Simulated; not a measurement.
Input:

Input:
```yaml
crystal:
  periodic: [false, false, false]
  atoms:
    - {symbol: Br, position_ang: [0.91926626, 0.46837400, 1.55277377]}
    - {symbol: H, position_ang: [0.98056383, 1.22749740, 2.70408435]}
    - {symbol: O, position_ang: [-0.69063189, -0.32101161, -1.13513868]}
    - {symbol: H, position_ang: [-0.88038201, -1.27501019, -1.01460866]}
    - {symbol: H, position_ang: [-0.01442250, -0.18331027, -1.83113648]}
    - {symbol: H, position_ang: [-0.38043652, 0.08359071, -0.26939602]}
basis:
  gaussian:
    orbitals: def2-TZVP
hamiltonian:
  xc: b3lyp
  dispersion: d3bj
total_charge: 1
relax: {f_tol: 0.002, max_steps: 150}
```

Q: Predict the final energy.

A: -2651.55675 Eh (B3LYP-D3(BJ)/def2-TZVP). The basis has 103 functions. The run takes roughly 28 core-seconds.

It need not be the lowest isomer of its formula.
